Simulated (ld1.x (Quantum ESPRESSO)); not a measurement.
## LDA (PZ) PAW dataset for americium (Am), scalar-relativistic all-electron reference.

* Element: Am
* Generator: ld1.x (Quantum ESPRESSO) 7.5
* Type: PAW
* Functional: LDA (PZ)
* Relativity: scalar-relativistic
* Frozen core: [Xe] 4f14 5d10 5f6
* Valence charge: 11
* Reference configuration: 6s2 6p6 6d1 7s2 7p0
* Partial waves: 6s (bound): rcut 1.75, rcutus 1.80 bohr; 7s (bound): rcut 1.75, rcutus 1.80 bohr; 6p (bound): rcut 2.40, rcutus 2.95 bohr; 7p (bound, empty): rcut 2.40, rcutus 2.95 bohr; 6d (bound): rcut 2.00, rcutus 2.45 bohr; 6d channel at 2.55 Ry: rcut 2.00, rcutus 2.45 bohr
* Local potential: all-electron potential smoothed inside 2.45 bohr (lloc = -1)
* Core correction: Bessel-smoothed model core, default radius (core density twice the valence density)
* Augmentation charge: BESSEL, radius 1.70 bohr

All-electron outer shells of the reference configuration (LDA (PZ), scalar-relativistic, ld1.x):

```json
{"shell": "5d", "level (eV)": "-115.65", "outermost node (bohr)": "0.41", "outermost maximum (bohr)": "0.75"}
{"shell": "6s", "level (eV)": "-54.25", "outermost node (bohr)": "0.73", "outermost maximum (bohr)": "1.26"}
{"shell": "6p", "level (eV)": "-25.48", "outermost node (bohr)": "0.83", "outermost maximum (bohr)": "1.50"}
{"shell": "5f", "level (eV)": "-6.12", "outermost node (bohr)": "0.41", "outermost maximum (bohr)": "0.95"}
{"shell": "7s", "level (eV)": "-4.63", "outermost node (bohr)": "1.64", "outermost maximum (bohr)": "3.27"}
{"shell": "6d", "level (eV)": "-2.27", "outermost node (bohr)": "1.00", "outermost maximum (bohr)": "2.30"}
{"shell": "7p", "level (eV)": "-1.19", "outermost node (bohr)": "2.09", "outermost maximum (bohr)": "4.81"}
```

What the tests gave:

```
Configuration tests                       : test run stopped at test 8 of 9 (negative rho), 1 before it not solved; not counted: 6s2 6p6 6d0 7s0 7p0 (solver errors, printed error -443 eV)
Lowest eigenvalue of the overlap operator : -0.23 (p channel); it is negative, so in a basis up to 400 Ry S is not positive definite and the file is unfit for use
```

The ghost test of this file was not conclusive. Its overlap operator is not positive definite in a basis up to 400 Ry (lowest eigenvalue p -0.23), so the file is unfit for use: the generalised eigenproblem breaks down once the basis is large enough, and its test numbers describe a broken file.

Generation and tests took about 3 s on one core of a shared server CPU.
